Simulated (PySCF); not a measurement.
# Correlation energy of Rf(74+) (rutherfordium, charge +74)

Starting occupation: [Ar] 3d10 4s2. All numbers are calculated (PySCF 2.14, X2C-1e with screened-nucleus spin-orbit coupling, Gaussian nucleus, in an even-tempered Gaussian basis (17 s from 6.9 bohr⁻², ratio 2.6; 16 p from 9 bohr⁻², ratio 2.6; 10 d from 9 bohr⁻², ratio 2.6; 6 f from 9.2 bohr⁻², ratio 2.8)). Frozen: [Ar]; 12 electrons correlated; the 84 highest virtual spinors left out.

MP2 pair energies summed by pair of shells (mhartree):

```json
{"pair": "3d3/2-3d5/2", "energy": "-193.37", "share (%)": "34.3"}
{"pair": "3d5/2-3d5/2", "energy": "-137.13", "share (%)": "24.3"}
{"pair": "3d5/2-4s1/2", "energy": "-65.80", "share (%)": "11.7"}
{"pair": "4s1/2-4s1/2", "energy": "-65.72", "share (%)": "11.7"}
{"pair": "3d3/2-3d3/2", "energy": "-59.56", "share (%)": "10.6"}
{"pair": "3d3/2-4s1/2", "energy": "-41.79", "share (%)": "7.4"}
```

Total MP2 correlation energy: -563.37 mhartree.

The virtual space was cut to 68 spinors, which keep -544.74 of the -563.37 mhartree of MP2 correlation.

| level | correlation energy (mhartree) |
| --- | --- |
| CCSD | -550.03 |
| (T) | -0.45 |
| CCSD(T) | -550.48 |

Diagnostics: T1 = 5.9e-05, largest double amplitude 0.058.

Cost of the coupled-cluster step: 100 s of wall time on 1 thread of Neoverse-V2 (shared host), for 12 occupied and 68 virtual spinors.

Iterations:

```
Init t2, MP2 energy = -0.544736432351385
CCSD nocc = 12, nmo = 80
Init t2, MP2 energy = -0.544736432351385
Init E_corr(GCCSD) = -0.544736432351385
cycle = 1  E_corr(GCCSD) = -0.546781472196586  dE = -0.00204503985  norm(t1,t2) = 0.0105158
cycle = 2  E_corr(GCCSD) = -0.54908292812743  dE = -0.00230145593  norm(t1,t2) = 0.00322767
cycle = 3  E_corr(GCCSD) = -0.550032360259459  dE = -0.000949432132  norm(t1,t2) = 0.000989963
cycle = 4  E_corr(GCCSD) = -0.55003270327526  dE = -3.43015801e-07  norm(t1,t2) = 1.77215e-06
cycle = 5  E_corr(GCCSD) = -0.550032613744212  dE = 8.95310484e-08  norm(t1,t2) = 3.61462e-08
cycle = 6  E_corr(GCCSD) = -0.550032614978829  dE = -1.23461741e-09  norm(t1,t2) = 1.13932e-09
GCCSD converged
E(GCCSD) = -33335.6963175516  E_corr = -0.550032614978829
```

The coupled-cluster values are those of the cut space; adding the MP2 remainder, -18.63 mhartree, estimates the full space.

At this charge the one-electron X2C treatment keeps the bare 1/r₁₂, with no two-electron picture change or Breit term. The effect here is smaller than on the frozen 1s shell.
